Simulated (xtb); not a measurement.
C2H6AuClS, charge +2, triplet, at the geometry of the source list (GFN-xTB shapes and energies of metal compounds can be far from the true ones) (the multiplicity is a formal guess); GFN2-xTB run with xtb 6.7.1.

Here is a job for xtb.
```
$ xtb mol.xyz --gfn 2 --chrg 2 --uhf 2 --json

# file mol.xyz
11

Au     1.61860000    -1.58070000     0.01030000
Cl     3.69980000    -2.33190000     0.39400000
C     -0.21670000     0.79500000    -1.33070000
S     -0.54120000    -0.71430000    -0.36290000
C     -0.95800000     0.05260000     1.23660000
H      0.54380000     1.39440000    -0.84120000
H     -1.14600000     1.34890000    -1.42720000
H      0.13020000     0.47760000    -2.30840000
H     -0.14980000     0.69980000     1.56060000
H     -1.09920000    -0.75350000     1.94880000
H     -1.88160000     0.61220000     1.12010000
```

It wrote (shortened):

```
   ID    Z sym.   atoms
    1   79 Au     1
    2   17 Cl     2
    3    6 C      3, 5
    4   16 S      4
    5    1 H      6-11

           -------------------------------------------------
          |                Calculation Setup                |
           -------------------------------------------------

           -------------------------------------------------
          |                 G F N 2 - x T B                 |
           -------------------------------------------------

          ...................................................
          :                      SETUP                      :
          :.................................................:
          :  # basis functions                  44          :
          :  # atomic orbitals                  41          :
          :  # shells                           19          :
          :  # electrons                        36          :
          :  max. iterations                   250          :
          :  Hamiltonian                  GFN2-xTB          :
          :  restarted?                      false          :
          :  GBSA solvation                  false          :
          :  PC potential                    false          :
          :  electronic temp.          300.0000000     K    :
          :  accuracy                    1.0000000          :
          :  -> integral cutoff          0.2500000E+02      :
          :  -> integral neglect         0.1000000E-07      :
          :  -> SCF convergence          0.1000000E-05 Eh   :
          :  -> wf. convergence          0.1000000E-03 e    :
          :  Broyden damping             0.4000000          :
          :  net charge                          2          :
          :  unpaired electrons                  2          :
          ...................................................

 iter      E             dE          RMSdq      gap      omega  full diag
   1    -17.6970732 -0.176971E+02  0.607E+00    4.93       0.0  T
   2    -17.6529677  0.441055E-01  0.611E+00    5.57       1.0  T
   3    -17.9487397 -0.295772E+00  0.279E+00    5.26       1.0  T
   4    -17.9733557 -0.246161E-01  0.193E+00    5.40       1.0  T
   5    -17.9694655  0.389021E-02  0.128E+00    5.43       1.0  T
   6    -17.9761581 -0.669262E-02  0.495E-01    5.45       1.0  T
   7    -17.9767912 -0.633044E-03  0.328E-01    5.44       1.0  T
   8    -17.9767482  0.429566E-04  0.180E-01    5.42       1.0  T
[...]
         :: total energy             -17.853652688934 Eh    ::
[...]
     6   1 H        0.925     0.175     1.235     1.738
     7   1 H        0.925     0.202     1.088     1.631
     8   1 H        0.925     0.161     1.320     1.797
     9   1 H        0.925     0.175     1.235     1.738
    10   1 H        0.925     0.161     1.320     1.797
    11   1 H        0.925     0.202     1.088     1.631

 Mol. C6AA /au·bohr⁶  :       2787.588713
 Mol. C8AA /au·bohr⁸  :     137984.550448
 Mol. α(0) /au        :         88.159382

Wiberg/Mayer (AO) data.
largest (>0.10) Wiberg bond orders for each atom

 ---------------------------------------------------------------------------
     #   Z sym  total        # sym  WBO       # sym  WBO       # sym  WBO
 ---------------------------------------------------------------------------
     1  79 Au   1.310 --     2 Cl   0.770     4 S    0.474
     2  17 Cl   0.877 --     1 Au   0.770
     3   6 C    3.887 --     4 S    1.072     8 H    0.954     6 H    0.900
                             7 H    0.891
     4  16 S    2.890 --     3 C    1.072     5 C    1.072     1 Au   0.474
     5   6 C    3.887 --     4 S    1.072    10 H    0.954     9 H    0.900
                            11 H    0.891
     6   1 H    0.968 --     3 C    0.900
     7   1 H    0.949 --     3 C    0.891
     8   1 H    0.974 --     3 C    0.954
     9   1 H    0.968 --     5 C    0.900
    10   1 H    0.974 --     5 C    0.954
    11   1 H    0.949 --     5 C    0.891
 ---------------------------------------------------------------------------

Topologies differ in total number of bonds
Writing topology from bond orders to xtbtopo.mol

molecular dipole:
                 x           y           z       tot (Debye)
 q only:        2.256      -2.341      -0.026
   full:        2.448      -2.546      -0.029       8.978
molecular quadrupole (traceless):
                xx          xy          yy          xz          yz          zz
 q only:       12.830     -21.492      -1.643       0.446      -3.720     -11.187
  q+dip:       15.938     -24.442      -1.854       1.408      -3.714     -14.084
   full:       15.732     -24.435      -1.962       1.233      -3.861     -13.771

           -------------------------------------------------
          | TOTAL ENERGY              -17.853652688934 Eh   |
          | GRADIENT NORM               0.051172555799 Eh/α |
          | HOMO-LUMO GAP               5.426806085876 eV   |
           -------------------------------------------------

normal termination of xtb
```
